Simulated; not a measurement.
Species: neutral meitnerium. Configuration: [Rn] 5f14 6d5 7s2 7p2 (a chosen configuration; the ground configuration is not known).

Method: Dirac Kohn-Sham, BLYP, spin-unpolarised, spherical densities, finite nucleus; open shells fill j = l - 1/2 first; Fermi nuclear charge, rms radius 6.02 fm (estimated from 0.836 A^(1/3) + 0.57 fm); computed with a radial shooting solver on a logarithmic mesh with Libxc functionals.

Energy parts (eV):
total: -1195990.03
kinetic: 1657163.96
electron-nucleus: -3265302.50
Hartree: 430284.23
exchange-correlation: -18135.73

Orbitals (lengths in bohr, moments of r in powers of bohr; <r^-3> diverges for s and p1/2):
orbital,occ.,eigenvalue (eV),<r>,<r^-3>,<1/r>,<r^2>
1s1/2,2,-177798.8,0.01034,-,173.6,0.0001552
2s1/2,2,-35644.26,0.04245,-,46.06,0.002214
2p1/2,2,-34691.93,0.03319,-,46.53,0.001442
2p3/2,4,-25394.10,0.04605,66690,27.83,0.002591
3s1/2,2,-9472.280,0.1121,-,16.26,0.01456
3p1/2,2,-9008.171,0.1038,-,16.28,0.01276
3p3/2,4,-6774.746,0.1267,17890,11.30,0.01873
3d3/2,4,-6044.019,0.1082,3235,11.20,0.01375
3d5/2,6,-5649.140,0.1145,2204,10.41,0.01527
4s1/2,2,-2659.573,0.2407,-,6.933,0.06565
4p1/2,2,-2434.347,0.2364,-,6.853,0.06387
4p3/2,4,-1805.346,0.2786,5171,5.157,0.08823
4d3/2,4,-1453.104,0.2704,909.9,4.989,0.08421
4d5/2,6,-1348.559,0.2818,598.5,4.710,0.09124
4f5/2,6,-885.3899,0.2615,161.2,4.492,0.07905
4f7/2,8,-854.9971,0.2669,146.8,4.388,0.08216
5s1/2,2,-668.6831,0.4793,-,3.192,0.2572
5p1/2,2,-569.7125,0.4883,-,3.088,0.2682
5p3/2,4,-393.8531,0.5731,1437,2.430,0.3687
5d3/2,4,-249.3677,0.6109,225.4,2.221,0.4232
5d5/2,6,-224.0978,0.6372,144.9,2.106,0.4603
6s1/2,2,-115.7431,1.002,-,1.388,1.118
6p1/2,2,-81.8297,1.079,-,1.274,1.303
5f5/2,6,-56.5897,0.7674,27.13,1.701,0.6897
5f7/2,8,-51.6710,0.7868,24.16,1.656,0.7258
6p3/2,4,-48.0866,1.319,256.3,0.9912,1.952
6d3/2,4,-10.8086,1.799,23.11,0.7200,3.758
7s1/2,2,-10.3449,2.571,-,0.4988,7.470
6d5/2,1,-8.3442,1.942,13.63,0.6651,4.410
7p1/2,2,-4.0402,3.303,-,0.3865,12.62
7p3/2,0,-1.6712,4.623,14.72,0.2727,25.08

The highest occupied level is 7p1/2 at -4.040 eV. The density falls to 0.001 e/bohr^3 at r = 4.86 bohr.

The calculation behind this took 0.2 s of wall time on one thread (processor not recorded).
